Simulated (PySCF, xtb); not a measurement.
B(H)(Cl)2(MeCN) (C2H4BCl2N), SMILES CC#N.ClBCl (of its parts, which are bonded in the computed structure), neutral, multiplicity 1.

GFN2-xTB run with xtb 6.7.1 at its own geometry gives an orbital gap of 2.78 eV and a dipole moment of 9.08 D.

Geometry: B3LYP-D3(BJ)/def2-SVP. The structure was generated by enumeration; whether it is a known compound was not checked.

### Question
What does PBE/def2-TZVP in PySCF give? (The exact figures need the calculation; the answer reports its results.)

### Answer
gap 3.89 eV (levels -6.22 and -2.33 eV), dipole 8.92 D.
